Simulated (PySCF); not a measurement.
States of one metal complex from SC-NEVPT2 in the d shell, PySCF, above the ground state:

| 2S+1 | degeneracy | energy / cm⁻¹ | f (electric dipole) |
| --- | --- | --- | --- |
| 2 | 1 | 0 | – |
| 2 | 1 | 561 | 5.2e-09 |
| 2 | 1 | 925 | 1.1e-08 |
| 4 | 1 | 26360 | – |
| 4 | 1 | 26559 | – |
| 4 | 1 | 26779 | – |
| 4 | 1 | 30272 | – |
| 4 | 1 | 30470 | – |
| 4 | 1 | 31714 | – |
| 2 | 1 | 34980 | 6.5e-07 |
| 2 | 1 | 35148 | 1.0e-06 |
| 2 | 1 | 35468 | 2.6e-08 |

**Question.** Which of these complexes, all computed at model or optimised geometries, gave the data?
A. MnF6 (d1, octahedral)
B. [Ru(NCH)(NH3)5]3+ (d5, octahedral)
C. [TiF4]- (d1, tetrahedral)
D. [Cu(NH3)6]2+ (d9, octahedral)

**Answer.** B. [Ru(NCH)(NH3)5]3+ (d5, octahedral) has 2T2g-like, then 2T2g-like at 561, 2T2g-like at 925 cm⁻¹ (NEVPT2). The others: [TiF4]- (d1, tetrahedral) has 2E, then 2T2 at 8372 cm⁻¹ (NEVPT2); [Cu(NH3)6]2+ (d9, octahedral) has 2Eg, then 2Eg (from 2T2g) at 10438, 2Ag (from 2T2g) at 10493 cm⁻¹ (NEVPT2); MnF6 (d1, octahedral) has 2T2g, then 2Eg at 36093 cm⁻¹ (NEVPT2).

The d shell alone is too small an active space for [Ru(NCH)(NH3)5]3+ (an active orbital has only 0.60 squared overlap with the free ion's shell): its levels, fitted parameters, g values and moments show what this model gives and aren't sound predictions.

The d shell alone is too small an active space for MnF6 (an active orbital has only 0.53 squared overlap with the free ion's shell): its levels, fitted parameters, g values and moments show what this model gives and aren't sound predictions.

On [Ru(NCH)(NH3)5]3+: NEVPT2 lifts 2T1g-like from 29008 to 34980 cm⁻¹; on the d shell alone it tends to overshoot states that fill the eg-type orbitals. NEVPT2 on the d shell alone tends to put d–d bands too high for such charged or covalently bound ions.

Timing: 4 timed runs behind this (inputs of 5 to 25 atoms) took 3 to 79 s of wall time each, on one thread of various Arm Neoverse processors. The hosts were shared, so the times are rough.
